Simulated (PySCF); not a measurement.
PySCF job for C2Si, SMILES [Si]1[C][C]1 (connectivity only; charge and spin as stated), neutral, multiplicity 1, PBE/def2-TZVPD. Coordinates come from a ωB97X-D3(BJ)/def2-TZVP optimisation.

```python
import numpy as np
from pyscf import gto, scf, dft, lo
from pyscf.data import radii
from pyscf.prop.polarizability import rks as pol

mol = gto.M(
    atom='''
    Si   -0.00000000   -0.00000000   -0.79446197
    C     0.00000000    0.63067420    0.92687230
    C     0.00000000   -0.63067420    0.92687230
    ''',
    basis='def2-TZVPD',
    charge=0,
    spin=0,
    symmetry=True,
    max_memory=1600,
    verbose=4,
)
mf = dft.RKS(mol, xc='pbe').density_fit(auxbasis='def2-universal-jkfit')
mf.grids.level = 3
mf.conv_tol = 1e-10
mf.max_cycle = 100
mf.kernel()
mf.analyze()

dm = mf.make_rdm1()
dma, dmb = (dm[0], dm[1]) if dm.ndim == 3 else (dm / 2, dm / 2)
S, Zs, sl = mol.intor('int1e_ovlp'), mol.atom_charges(), mol.aoslice_by_atom()[:, 2:]
def atom_sum(d, blocks=sl):
    return np.array([d[p0:p1].sum() for p0, p1 in blocks])
pop = {'Mulliken': (atom_sum(np.diag(dma @ S)), atom_sum(np.diag(dmb @ S)))}
for name, c in (('lowdin', lo.orth_ao(mol, 'lowdin', pre_orth_ao=None)), ('meta_lowdin', lo.orth_ao(mol, 'meta_lowdin'))):
    c = S @ c
    pop[name] = (atom_sum(np.diag(c.T @ dma @ c)), atom_sum(np.diag(c.T @ dmb @ c)))
orbo = mf.mo_coeff[:, mf.mo_occ > 0]
c = S @ lo.vec_lowdin(lo.iao.iao(mol, orbo), S)
ref = lo.iao.reference_mol(mol).aoslice_by_atom()[:, 2:]
pop['IAO'] = (atom_sum(np.diag(c.T @ dma @ c), ref), atom_sum(np.diag(c.T @ dmb @ c), ref))
for name, (a, b) in pop.items():
    print(name, 'charges', (Zs - a - b).round(4), 'spin', (a - b).round(4))
PS, RS = (dma + dmb) @ S, (dma - dmb) @ S
mayer = np.array([[(PS[a:b, c:d] * PS[c:d, a:b].T + RS[a:b, c:d] * RS[c:d, a:b].T).sum() for c, d in sl] for a, b in sl])
c = S @ lo.orth_ao(mol, 'lowdin', pre_orth_ao=None)
wa, wb = c.T @ dma @ c, c.T @ dmb @ c
wiberg = np.array([[2 * (wa[a:b, e:f]**2 + wb[a:b, e:f]**2).sum() for e, f in sl] for a, b in sl])
for i in range(mol.natm):
    for j in range(i):
        if max(mayer[i, j], wiberg[i, j]) > 0.1:
            print(f'bond order {mol.atom_symbol(j)}{j + 1}-{mol.atom_symbol(i)}{i + 1}: Mayer {mayer[i, j]:.3f}, Wiberg (Lowdin) {wiberg[i, j]:.3f}')
# multipoles about the centre of nuclear charge
Zn = np.array([gto.charge(mol.atom_pure_symbol(i)) for i in range(mol.natm)])
O = Zn @ mol.atom_coords() / Zn.sum()
R = mol.atom_coords() - O
with mol.with_common_orig(O):
    r, rr = mol.intor('int1e_r'), mol.intor('int1e_rr').reshape(3, 3, mol.nao, mol.nao)
dip = (Zs @ R - np.einsum('xij,ij->x', r, dma + dmb)) * 2.541746473
q2 = np.einsum('a,ax,ay->xy', Zs, R, R) - np.einsum('xyij,ij->xy', rr, dma + dmb)
quad = (1.5 * q2 - 0.5 * np.trace(q2) * np.eye(3)) * 1.3450342
print('dipole / D', dip.round(4), 'traceless quadrupole (Buckingham) / D A', quad.round(4))
# charges fitted to the electrostatic potential on shells of 1.4 to 2.0 van der Waals radii
rv = radii.VDW[Zn]
leb = dft.LebedevGrid.MakeAngularGrid(50)[:, :3]
pts = np.vstack([p for s in (1.4, 1.6, 1.8, 2.0) for i in range(mol.natm) for p in [mol.atom_coord(i) + s * rv[i] * leb]
                 for p in [p[(np.linalg.norm(p[:, None] - mol.atom_coords(), axis=2) >= s * rv - 1e-6).all(1)]]])
A = 1 / np.linalg.norm(pts[:, None] - mol.atom_coords(), axis=2)
V = A @ Zs - np.hstack([np.einsum('gij,ij->g', mol.intor('int1e_grids', grids=p), dma + dmb) for p in np.array_split(pts, 40)])
n = mol.natm
esp = np.linalg.solve(np.block([[A.T @ A, np.ones((n, 1))], [np.ones((1, n)), np.zeros((1, 1))]]), np.r_[A.T @ V, mol.charge])[:n]
print('ESP charges', esp.round(4))
p = pol.Polarizability(mf)
p.max_cycle_cphf = 60
try:
    alpha = p.polarizability()
except RuntimeError as err:
    print('polarisability failed:', err)
```

Output:

```
PySCF version 2.14.0

[INPUT] verbose = 4
[INPUT] num. atoms = 3
[INPUT] num. electrons = 26
[INPUT] charge = 0
[INPUT] spin (= nelec alpha-beta = 2S) = 0
[INPUT] symmetry True subgroup None
[INPUT] Mole.unit = angstrom
[INPUT] Symbol           X                Y                Z      unit          X                Y                Z       unit  Magmom
[INPUT]  1 Si     0.000000000000   0.000000000000  -0.794461970000 AA    0.000000000000   0.000000000000  -1.501315539682 Bohr   0.0
[INPUT]  2 C      0.000000000000   0.630674200000   0.926872300000 AA    0.000000000000   1.191801511829   1.751534799446 Bohr   0.0
[INPUT]  3 C      0.000000000000  -0.630674200000   0.926872300000 AA    0.000000000000  -1.191801511829   1.751534799446 Bohr   0.0

nuclear repulsion = 63.5977270422844
point group symmetry = C2v
symmetry origin: [0.00000000e+00 0.00000000e+00 1.45363557e-09]
symmetry axis x: [1. 0. 0.]
symmetry axis y: [0. 1. 0.]
symmetry axis z: [0. 0. 1.]
num. orbitals of irrep A1 = 44
num. orbitals of irrep A2 = 16
num. orbitals of irrep B1 = 22
num. orbitals of irrep B2 = 35
number of shells = 41
number of NR pGTOs = 173
number of NR cGTOs = 117
basis = def2-TZVPD
ecp = {}


******** <class 'pyscf.df.df_jk.DFSymAdaptedRKS'> ********
method = DFSymAdaptedRKS
initial guess = minao
damping factor = 0
level_shift factor = 0
DIIS = <class 'pyscf.scf.diis.CDIIS'>
diis_start_cycle = 1
diis_space = 8
diis_damp = 0
SCF conv_tol = 1e-10
SCF conv_tol_grad = None
SCF max_cycles = 100
direct_scf = False
XC library pyscf.dft.libxc version 7.1.2
    S. Lehtola, C. Steigemann, M. J. T. Oliveira, and M. A. L. Marques,  SoftwareX 7, 1–5 (2018)
XC functionals = pbe
    J. P. Perdew, K. Burke, and M. Ernzerhof,  Phys. Rev. Lett. 77, 3865 (1996)
    J. P. Perdew, K. Burke, and M. Ernzerhof,  Phys. Rev. Lett. 78, 1396 (1997)
    J. P. Perdew, K. Burke, and M. Ernzerhof,  Phys. Rev. Lett. 77, 3865 (1996)
    J. P. Perdew, K. Burke, and M. Ernzerhof,  Phys. Rev. Lett. 78, 1396 (1997)
radial grids:
    Treutler-Ahlrichs [JCP 102, 346 (1995); DOI:10.1063/1.469408] (M4) radial grids

becke partition: Becke, JCP 88, 2547 (1988); DOI:10.1063/1.454033
pruning grids: <function nwchem_prune>
grids dens level: 3
symmetrized grids: True
atomic radii adjust function: <function treutler_atomic_radii_adjust>
small_rho_cutoff = 0
Freeze 0 electrons in irreps []
    26 free electrons in irreps A1 A2 B1 B2
Set gradient conv threshold to 1e-05
Initial guess from minao.
tot grids = 47416
init E= -365.643380389048
HOMO (A1) = -0.258935486284233  LUMO (B2) = -0.1668784653772  gap/eV = 2.50500
cycle= 1 E= -365.238157974766  delta_E= 0.405  |g|= 0.506  |ddm|= 2.06
HOMO (B2) = -0.133731559430947  LUMO (A1) = -0.128670222574382  gap/eV = 0.13773
cycle= 2 E= -363.768049792926  delta_E= 1.47  |g|=  1.9  |ddm|= 2.13
HOMO (A1) = -0.225632803384148  LUMO (B2) = -0.147307287992804  gap/eV = 2.13135
cycle= 3 E= -365.310615137164  delta_E= -1.54  |g|= 0.0911  |ddm|= 1.96
HOMO (A1) = -0.229946539047326  LUMO (B2) = -0.158370104093191  gap/eV = 1.94769
cycle= 4 E= -365.310627309874  delta_E= -1.22e-05  |g|= 0.101  |ddm|= 0.201
HOMO (A1) = -0.228953233147934  LUMO (B2) = -0.154598428355516  gap/eV = 2.02330
cycle= 5 E= -365.314408058257  delta_E= -0.00378  |g|= 0.0161  |ddm|= 0.105
HOMO (A1) = -0.230463390165138  LUMO (B2) = -0.155249076805074  gap/eV = 2.04669
cycle= 6 E= -365.31449701504  delta_E= -8.9e-05  |g|= 0.00295  |ddm|= 0.0214
HOMO (A1) = -0.23020436821481  LUMO (B2) = -0.154900041979625  gap/eV = 2.04914
cycle= 7 E= -365.314500170968  delta_E= -3.16e-06  |g|= 0.00031  |ddm|= 0.00359
HOMO (A1) = -0.230273429428074  LUMO (B2) = -0.154942983168258  gap/eV = 2.04985
cycle= 8 E= -365.314500202548  delta_E= -3.16e-08  |g|= 3.83e-05  |ddm|= 0.000392
HOMO (A1) = -0.230268544835255  LUMO (B2) = -0.154939759627688  gap/eV = 2.04980
cycle= 9 E= -365.314500202877  delta_E= -3.29e-10  |g|= 6.44e-06  |ddm|= 5.56e-05
HOMO (A1) = -0.230268301695549  LUMO (B2) = -0.154939564943126  gap/eV = 2.04980
cycle= 10 E= -365.314500202885  delta_E= -8.3e-12  |g|= 9.7e-07  |ddm|= 9.93e-06
HOMO (A1) = -0.230268198020521  LUMO (B2) = -0.154939463135989  gap/eV = 2.04980
Extra cycle  E= -365.314500202888  delta_E= -2.61e-12  |g|= 1.02e-06  |ddm|= 1.92e-06
converged SCF energy = -365.314500202888
**** SCF Summaries ****
Total Energy =                        -365.314500202887814
Nuclear Repulsion Energy =              63.597727042284376
One-electron Energy =                 -628.684893409997130
Two-electron Energy =                  199.772666164824955
Two-electron Coulomb Energy =          231.135667918054196
DFT Exchange-Correlation Energy =      -31.363001753229252
HOMO-LUMO gap [eV] =                     2.049799283341257
Wave-function symmetry = A1
occupancy for each irrep:     A1   A2   B1   B2
                               8    0    2    3
**** MO energy ****
MO #1 (A1 #1), energy= -65.4824406419289 occ= 2
MO #2 (A1 #2), energy= -9.91110906619085 occ= 2
[...]
MO #57 (B1 #11), energy= 0.820892227326482 occ= 0
MO #58 (A2 #7), energy= 0.862328365051069 occ= 0
MO #59 (B2 #17), energy= 0.912000859510245 occ= 0
MO #60 (A1 #25), energy= 0.920183338481266 occ= 0
MO #61 (B1 #12), energy= 0.96841791823384 occ= 0
MO #62 (A1 #26), energy= 0.988084241270201 occ= 0
MO #63 (B2 #18), energy= 0.99637977118069 occ= 0
MO #64 (A1 #27), energy= 1.02031870489857 occ= 0
MO #65 (B1 #13), energy= 1.02725358720237 occ= 0
MO #66 (A2 #8), energy= 1.02959335332495 occ= 0
MO #67 (A2 #9), energy= 1.13997805306446 occ= 0
MO #68 (B1 #14), energy= 1.14551614511682 occ= 0
MO #69 (B2 #19), energy= 1.16565092378189 occ= 0
MO #70 (A1 #28), energy= 1.18171810426802 occ= 0
MO #71 (A1 #29), energy= 1.19485228607631 occ= 0
MO #72 (B2 #20), energy= 1.25602588953852 occ= 0
MO #73 (A2 #10), energy= 1.28216244970892 occ= 0
MO #74 (A1 #30), energy= 1.28497132349332 occ= 0
MO #75 (B2 #21), energy= 1.292875618328 occ= 0
MO #76 (B2 #22), energy= 1.32148146794616 occ= 0
MO #77 (B1 #15), energy= 1.32989257640659 occ= 0
MO #78 (A1 #31), energy= 1.47509795938352 occ= 0
MO #79 (B2 #23), energy= 1.59300327269427 occ= 0
MO #80 (A1 #32), energy= 1.62347533785641 occ= 0
MO #81 (B1 #16), energy= 1.64072707580529 occ= 0
MO #82 (B2 #24), energy= 1.67863571025363 occ= 0
MO #83 (A2 #11), energy= 1.7609043732162 occ= 0
MO #84 (A1 #33), energy= 1.85880602793784 occ= 0
MO #85 (B2 #25), energy= 2.01176185135052 occ= 0
MO #86 (A1 #34), energy= 2.06207980952805 occ= 0
MO #87 (B2 #26), energy= 2.20534856544885 occ= 0
MO #88 (B1 #17), energy= 2.4257506360535 occ= 0
MO #89 (B1 #18), energy= 2.53116427476607 occ= 0
MO #90 (A1 #35), energy= 2.56296813789486 occ= 0
MO #91 (A1 #36), energy= 2.62154693990524 occ= 0
MO #92 (B1 #19), energy= 2.76010600680942 occ= 0
MO #93 (A1 #37), energy= 2.82510537294396 occ= 0
MO #94 (A2 #12), energy= 2.91845671702885 occ= 0
MO #95 (A1 #38), energy= 2.9497662042273 occ= 0
MO #96 (B2 #27), energy= 2.98513495497308 occ= 0
MO #97 (A2 #13), energy= 3.04080483691799 occ= 0
MO #98 (B2 #28), energy= 3.11292921323578 occ= 0
MO #99 (A2 #14), energy= 3.18022835542089 occ= 0
MO #100 (B1 #20), energy= 3.21419532538625 occ= 0
MO #101 (B2 #29), energy= 3.22085706392407 occ= 0
MO #102 (A1 #39), energy= 3.41154506218934 occ= 0
MO #103 (B1 #21), energy= 3.44756913273238 occ= 0
MO #104 (A2 #15), energy= 3.45140394914246 occ= 0
MO #105 (B2 #30), energy= 3.48083131113443 occ= 0
MO #106 (A1 #40), energy= 3.59335155325523 occ= 0
MO #107 (B2 #31), energy= 3.64581321306468 occ= 0
MO #108 (A1 #41), energy= 4.36241409502798 occ= 0
MO #109 (A2 #16), energy= 4.42866659394145 occ= 0
MO #110 (B2 #32), energy= 4.45679449904704 occ= 0
MO #111 (B2 #33), energy= 4.61934127292498 occ= 0
MO #112 (B1 #22), energy= 5.86069084478111 occ= 0
MO #113 (B2 #34), energy= 6.12080935457027 occ= 0
MO #114 (A1 #42), energy= 6.40246227713222 occ= 0
MO #115 (A1 #43), energy= 10.6326553235004 occ= 0
MO #116 (A1 #44), energy= 21.6394081601928 occ= 0
MO #117 (B2 #35), energy= 22.2258323680236 occ= 0
 ** Mulliken pop on meta-lowdin orthogonal AOs  **
 ** Mulliken pop  **
pop of  0 Si 1s           1.99998
pop of  0 Si 2s           1.99958
pop of  0 Si 3s           1.72627
pop of  0 Si 4s           0.01327
pop of  0 Si 5s           0.00075
pop of  0 Si 6s           0.00041
pop of  0 Si 2px          1.99976
pop of  0 Si 2py          1.99976
pop of  0 Si 2pz          1.99981
pop of  0 Si 3px          0.37633
pop of  0 Si 3py          0.37885
pop of  0 Si 3pz          0.95254
pop of  0 Si 4px          0.00374
pop of  0 Si 4py          0.00326
pop of  0 Si 4pz          0.00841
pop of  0 Si 5px          0.00006
pop of  0 Si 5py          0.00029
pop of  0 Si 5pz          0.00137
pop of  0 Si 6px          0.00002
pop of  0 Si 6py          0.00003
pop of  0 Si 6pz          0.00021
pop of  0 Si 3dxy         0.00000
pop of  0 Si 3dyz         0.00868
pop of  0 Si 3dz^2        0.00835
pop of  0 Si 3dxz         0.01039
pop of  0 Si 3dx2-y2      0.00353
pop of  0 Si 4dxy         0.00000
pop of  0 Si 4dyz         0.00044
pop of  0 Si 4dz^2        0.00081
pop of  0 Si 4dxz         0.00090
pop of  0 Si 4dx2-y2      0.00025
pop of  0 Si 5dxy         0.00000
pop of  0 Si 5dyz         0.00071
pop of  0 Si 5dz^2        0.00055
pop of  0 Si 5dxz         0.00002
pop of  0 Si 5dx2-y2      0.00006
pop of  0 Si 4f-3         0.00000
pop of  0 Si 4f-2         0.00000
pop of  0 Si 4f-1         0.00001
pop of  0 Si 4f+0         0.00103
pop of  0 Si 4f+1         0.00029
pop of  0 Si 4f+2         0.00014
pop of  0 Si 4f+3         0.00001
pop of  1 C 1s            1.99986
pop of  1 C 2s            1.31969
pop of  1 C 3s            0.01129
pop of  1 C 4s            0.00255
pop of  1 C 5s            0.00053
pop of  1 C 6s            0.00019
pop of  1 C 2px           0.79727
pop of  1 C 2py           1.25868
pop of  1 C 2pz           0.82416
pop of  1 C 3px           0.00030
pop of  1 C 3py           0.00216
pop of  1 C 3pz           0.00379
pop of  1 C 4px           0.00005
pop of  1 C 4py           0.00090
pop of  1 C 4pz           0.00083
pop of  1 C 3dxy          0.00324
pop of  1 C 3dyz          0.00684
pop of  1 C 3dz^2         0.00326
pop of  1 C 3dxz          0.00214
pop of  1 C 3dx2-y2       0.00610
pop of  1 C 4dxy          0.00001
pop of  1 C 4dyz          0.00049
pop of  1 C 4dz^2         0.00055
pop of  1 C 4dxz          0.00023
pop of  1 C 4dx2-y2       0.00056
pop of  1 C 5dxy          0.00017
pop of  1 C 5dyz          0.00064
pop of  1 C 5dz^2         0.00046
pop of  1 C 5dxz          0.00036
pop of  1 C 5dx2-y2       0.00025
pop of  1 C 4f-3          0.00060
pop of  1 C 4f-2          0.00017
pop of  1 C 4f-1          0.00034
pop of  1 C 4f+0          0.00031
pop of  1 C 4f+1          0.00015
pop of  1 C 4f+2          0.00029
pop of  1 C 4f+3          0.00015
pop of  2 C 1s            1.99986
pop of  2 C 2s            1.31969
pop of  2 C 3s            0.01129
pop of  2 C 4s            0.00255
pop of  2 C 5s            0.00053
pop of  2 C 6s            0.00019
pop of  2 C 2px           0.79727
pop of  2 C 2py           1.25868
pop of  2 C 2pz           0.82416
pop of  2 C 3px           0.00030
pop of  2 C 3py           0.00216
pop of  2 C 3pz           0.00379
pop of  2 C 4px           0.00005
pop of  2 C 4py           0.00090
pop of  2 C 4pz           0.00083
pop of  2 C 3dxy          0.00324
pop of  2 C 3dyz          0.00684
pop of  2 C 3dz^2         0.00326
pop of  2 C 3dxz          0.00214
pop of  2 C 3dx2-y2       0.00610
pop of  2 C 4dxy          0.00001
pop of  2 C 4dyz          0.00049
pop of  2 C 4dz^2         0.00055
pop of  2 C 4dxz          0.00023
pop of  2 C 4dx2-y2       0.00056
pop of  2 C 5dxy          0.00017
pop of  2 C 5dyz          0.00064
pop of  2 C 5dz^2         0.00046
pop of  2 C 5dxz          0.00036
pop of  2 C 5dx2-y2       0.00025
pop of  2 C 4f-3          0.00060
pop of  2 C 4f-2          0.00017
pop of  2 C 4f-1          0.00034
pop of  2 C 4f+0          0.00031
pop of  2 C 4f+1          0.00015
pop of  2 C 4f+2          0.00029
pop of  2 C 4f+3          0.00015
 [note: PySCF takes these on meta-Lowdin orbitals]
 ** Mulliken atomic charges  **
charge of    0Si =      0.49915
charge of    1C =     -0.24958
charge of    2C =     -0.24958
Dipole moment(X, Y, Z, Debye):  0.00000,  0.00000, -2.20275
Mulliken charges [ 0.2608 -0.1304 -0.1304] spin [0. 0. 0.]
lowdin charges [ 0.7188 -0.3594 -0.3594] spin [0. 0. 0.]
meta_lowdin charges [ 0.4992 -0.2496 -0.2496] spin [0. 0. 0.]
IAO charges [ 0.5939 -0.2969 -0.2969] spin [0. 0. 0.]
bond order Si1-C2: Mayer 1.119, Wiberg (Lowdin) 1.767
bond order Si1-C3: Mayer 1.119, Wiberg (Lowdin) 1.767
bond order C2-C3: Mayer 2.361, Wiberg (Lowdin) 2.986
dipole / D [ 0.      0.     -2.2028] traceless quadrupole (Buckingham) / D A [[ 2.8605  0.      0.    ]
 [ 0.     -2.0871  0.    ]
 [ 0.      0.     -0.7734]]
ESP charges [ 0.2781 -0.139  -0.139 ]
Isotropic polarizability 45.7609228177
Polarizability anisotropy 14.4752040819
```

Self-consistency was reached.

Cost: roughly 11 core-seconds.
